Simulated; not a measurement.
The protactinium ion Pa+, 90 electrons, occupied as [Rn] 5f2 7s2 (the NIST ground configuration).

All-electron calculation, scalar-relativistic Kohn-Sham, PBE, spin-polarised, spherical densities, finite nucleus; open shells are filled with parallel spins first (spin-orbit coupling, left out, can overturn this in heavy ions); Fermi nuclear charge, rms radius 5.6995 fm. Program: a radial shooting solver on a logarithmic mesh with Libxc functionals.

Energy parts (hartree):
total: -27190.4091
kinetic: 31795.1237
electron-nucleus: -68644.7061
Hartree: 10121.4580
exchange-correlation: -462.2847

Orbitals (lengths in bohr, moments of r in powers of bohr):
\begin{tabular}{lrrr}
orbital & occ. & eigenvalue (hartree) & <r> \\ \hline
1s up & 1 & -4148.840 & 0.01388 \\
1s down & 1 & -4148.840 & 0.01388 \\
2s up & 1 & -772.7951 & 0.05827 \\
2s down & 1 & -772.7951 & 0.05827 \\
2p up & 3 & -644.9060 & 0.05412 \\
2p down & 3 & -644.9059 & 0.05412 \\
3s up & 1 & -194.5723 & 0.1503 \\
3s down & 1 & -194.5666 & 0.1503 \\
3p up & 3 & -158.9459 & 0.1543 \\
3p down & 3 & -158.9400 & 0.1543 \\
3d up & 5 & -127.4016 & 0.1403 \\
3d down & 5 & -127.3972 & 0.1403 \\
4s up & 1 & -49.40046 & 0.3260 \\
4s down & 1 & -49.39671 & 0.3260 \\
4p up & 3 & -37.74974 & 0.3506 \\
4p down & 3 & -37.74664 & 0.3506 \\
4d up & 5 & -25.80952 & 0.3642 \\
4d down & 5 & -25.80620 & 0.3642 \\
4f up & 7 & -13.08901 & 0.3622 \\
4f down & 7 & -13.08363 & 0.3622 \\
5s up & 1 & -11.08497 & 0.6826 \\
5s down & 1 & -11.06577 & 0.6820 \\
5p up & 3 & -7.51417 & 0.7685 \\
5p down & 3 & -7.48762 & 0.7676 \\
5d up & 5 & -3.70401 & 0.9076 \\
5d down & 5 & -3.66864 & 0.9060 \\
5f up & 2 & -0.36676 & 1.539 \\
5f down & 0 & -0.32830 & 1.570 \\
6s up & 1 & -1.96218 & 1.506 \\
6s down & 1 & -1.92019 & 1.510 \\
6p up & 3 & -1.10172 & 1.844 \\
6p down & 3 & -1.06786 & 1.856 \\
7s up & 1 & -0.36130 & 3.740 \\
7s down & 1 & -0.35310 & 3.787 \\
\end{tabular}

The highest occupied level is 7s down at -9.608 eV. The density falls to 0.001 e/bohr^3 at r = 5.03 bohr. The electron density at the nucleus is 6.298e+06 e/bohr^3 (large components only). Spin moment in Bohr magnetons: 2. Summed over all electrons, <r^2> = 85.25 bohr^2, which gives a Langevin (diamagnetic) susceptibility term of -67.5 x 10^-6 cm^3/mol.

The run behind this took 0.27 s on one thread (processor not recorded).
